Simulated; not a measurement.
Input:

```yaml
crystal:
  periodic: [false, false, false]
  atoms:
    - { symbol: Si, position_ang: [0.0, 0.0, 0.0] }
    - { symbol: C, position_ang: [1.1598, 0.0, 1.7145] }
    - { symbol: H, position_ang: [0.1602, -0.3092, 2.085] }
    - { symbol: H, position_ang: [1.9274, -0.7111, 2.085] }
    - { symbol: H, position_ang: [1.3918, 1.0203, 2.085] }
    - { symbol: H, position_ang: [1.6388, 0.0, 0.265] }
    - { symbol: "N", position_ang: [-0.8572, 1.4851, -0.6061] }
    - { symbol: H, position_ang: [-1.8773, 1.43, -0.8888] }
    - { symbol: H, position_ang: [-0.3367, 2.4058, -0.6766] }
    - { symbol: F, position_ang: [-0.7489, -1.2974, -0.5295] }
basis:
  gaussian: { orbitals: "6-31G*" }
hamiltonian:
  xc: b3lyp
  dispersion: d4
relax:
  f_tol: 0.15
  max_steps: 25
  restrain:
    - { distance: [1, 5], at: 2.31, k: 30.0 }
    - { distance: [0, 1], at: 1.87, k: 30.0 }
    - { distance: [0, 5], at: 1.46, k: 30.0 }
```

Launched with:

```bash
$ dft run input.yaml --threads 1 --pin off --max-ram 2048MiB --backend cpu --events-out ev --progress --plain --runs-dir out
```

Hardware: 1 thread of Arm Neoverse V1, with other jobs on the host.

Task: Roughly how long does this run take, and how much memory?

Result: 50 s, with a peak of 0.15 GiB, for 14 ionic steps.
